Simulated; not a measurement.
At36+, configuration [Kr] 4d10 4f3. Method: Dirac Kohn-Sham, PBE, spin-unpolarised, spherical densities, finite nucleus; open shells are shared between the two j in proportion to 2j + 1; Fermi nuclear charge, rms radius 5.5391 fm; computed with a radial shooting solver on a logarithmic mesh with Libxc functionals.

Normalised radial functions P(r) = r R(r) (large component), r in bohr:

r           4f7/2
0.0008699  0.0000
0.001124   0.0000
0.001463   0.0000
0.00189    0.0000
0.002442   0.0000
0.003154   0.0000
0.004074   0.0000
0.005263   0.0000
0.006853   0.0001
0.008852   0.0002
0.01143    0.0004
0.01477    0.0011
0.01908    0.0027
0.02465    0.0066
0.03184    0.0159
0.04146    0.0377
0.05355    0.0832
0.06917    0.1735
0.08936    0.3379
0.1154     0.6052
0.1491     0.9795
0.1942     1.4153
0.2508     1.7404
0.324      1.7897
0.4185     1.4765
0.5406     0.9261
0.6983     0.4097
0.9093     0.1092
1.175      0.0163
1.517      0.0011
1.96       0.0000

4f7/2: eigenvalue -1456.8 eV, 0 radial nodes, <r> = 0.348 bohr, 90 % of the charge inside 0.522 bohr.

Run time: the run behind this took 0.13 s of wall time on one thread (processor not recorded).
